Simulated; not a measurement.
Results of a calculation; reference values are marked as such.
Isoelectronic series with 60 electrons, all held in the configuration [Xe] 4f4 6s2, which need not be the ground one along the series. Level of theory: scalar-relativistic Kohn-Sham, PBEsol, spin-polarised, spherical densities, point nucleus; open shells are filled with parallel spins first (spin-orbit coupling, left out, can overturn this in heavy ions) (a radial shooting solver on a logarithmic mesh with Libxc functionals). Total energies (hartree) and mean radii <r> (bohr) (* marks an orbital that is empty in some or all of the ions):

| ion | E (hartree) | 4f down* | 4f up | 6s down | 6s up | 5p down |
|---|---|---|---|---|---|---|
| Nd | -9620.5596 | 1.259 | 1.101 | 4.490 | 4.375 | 1.748 |
| Eu3+ | -10837.5041 | 0.7931 | 0.7805 | 2.913 | 2.890 | 1.469 |
| Dy6+ | -12140.1036 | 0.6575 | 0.6513 | 2.307 | 2.296 | 1.270 |
| Tm9+ | -13529.8863 | 0.5729 | 0.5689 | 1.946 | 1.939 | 1.124 |
| Hf12+ | -15008.8192 | 0.5120 | 0.5091 | 1.697 | 1.692 | 1.011 |
| Re15+ | -16579.1970 | 0.4648 | 0.4626 | 1.511 | 1.507 | 0.9205 |
| Pt18+ | -18243.6370 | 0.4268 | 0.4250 | 1.364 | 1.361 | 0.8457 |
| Tl21+ | -20005.1047 | 0.3952 | 0.3938 | 1.244 | 1.242 | 0.7827 |
| Po24+ | -21866.9587 | 0.3684 | 0.3672 | 1.145 | 1.143 | 0.7287 |
| Fr27+ | -23833.0126 | 0.3453 | 0.3443 | 1.060 | 1.058 | 0.6818 |
| Th30+ | -25907.6173 | 0.3251 | 0.3242 | 0.9863 | 0.9849 | 0.6406 |
| Np33+ | -28095.7692 | 0.3073 | 0.3065 | 0.9218 | 0.9207 | 0.6040 |
| Cm36+ | -30403.2521 | 0.2914 | 0.2907 | 0.8647 | 0.8637 | 0.5714 |
| Es39+ | -32836.8276 | 0.2771 | 0.2765 | 0.8136 | 0.8127 | 0.5419 |
| No42+ | -35404.4935 | 0.2642 | 0.2637 | 0.7675 | 0.7667 | 0.5153 |
| Db45+ | -38115.8440 | 0.2525 | 0.2521 | 0.7255 | 0.7248 | 0.4910 |

4f down drops below 6s down between Nd and Eu3+. 4f down drops below 5p down between Eu3+ and Dy6+. 4f up drops below 6s up between Nd and Eu3+.

Timing: 16 timed runs behind this took 0.24 to 0.44 s of wall time each (median 0.27 s), on one thread (processor not recorded).
